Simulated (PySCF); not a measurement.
ethylene glycol (C2H6O2), singlet, at a GFN2-xTB geometry; MP2/3-21G (PySCF).

This input is right and runs as meant.

PySCF was given this input:
```python
from pyscf import gto, scf, mp

mol = gto.M(
    atom='''
O     1.388627   -0.506554    0.021946
C     0.631635    0.668434   -0.198355
C    -0.809647    0.235748   -0.470992
O    -1.376300   -0.403433    0.640800
H     2.302154   -0.267360    0.203737
H     0.657454    1.313703    0.689952
H     1.016993    1.228516   -1.060371
H    -1.428327    1.110285   -0.681176
H    -0.816259   -0.430666   -1.345054
H    -0.762555   -1.099674    0.907025
''',
    basis='3-21g',
    charge=0,
    spin=0,
    verbose=4,
)

mf = scf.RHF(mol)
mf.kernel()

pt = mp.MP2(mf)
pt.kernel()
print('E(MP2) = %.10f' % pt.e_tot)
mf.analyze()
```

It converges to -228.07272 Eh.

Edit:
```diff
     basis='3-21g',
-    charge=0,
+    charge=1,
     spin=0,
```

Problem. What does the program do after this edit?

Solution. The charge was typed as 1. The program stops before any SCF cycle: `RuntimeError: Electron number 33 and spin 0 are not consistent`.

Edit:
```diff
 ''',
-    basis='3-21g',
+    basis='3-1g',
     charge=0,
```

Problem. Predict the outcome of the edited job.

Solution. The basis name is misspelt as 3-1g. The program stops before any SCF cycle: `pyscf.lib.exceptions.BasisNotFoundError: 3-1g`.

Edit:
```diff
 mf = scf.RHF(mol)
-mf.kernel()
+mf.kernel
+print('E =', mf.e_tot)
 print('E(MP2) = %.10f' % pt.e_tot)
-mf.analyze()
```

Problem. Predict the outcome of the edited job.

Solution. mf.kernel was named but not called. The script prints E = 0, as no SCF has run by then; the correlated step runs the SCF itself and ends at -228.07272 Eh, so the printed SCF energy alone is wrong.

Edit:
```diff
 mf = scf.RHF(mol)
-mf.kernel()
```

Problem. Predict the outcome of the edited job.

Solution. The SCF wasn't run ahead of the correlated step. The program accepts it and gives the same energy as the correct input, -228.07272 Eh, so here the slip does no harm.

Edit:
```diff
     charge=0,
-    spin=0,
+    spin=2,
 )
-mf = scf.RHF(mol)
+mf = scf.UHF(mol)
 mf.kernel()
```

Problem. What does the program do after this edit?

Solution. The spin was typed as 2, another state of the same parity. The run ends without an error, but with the wrong result: -227.75645 Eh against -228.07272 Eh for the correct input (198.5 kcal/mol). Signs: electrons (alpha, beta) 18, 16 in place of 17, 17; <S^2> 2.01 in place of 0.00; MP2 correlation energy -0.3959 Eh in place of -0.4191 Eh.
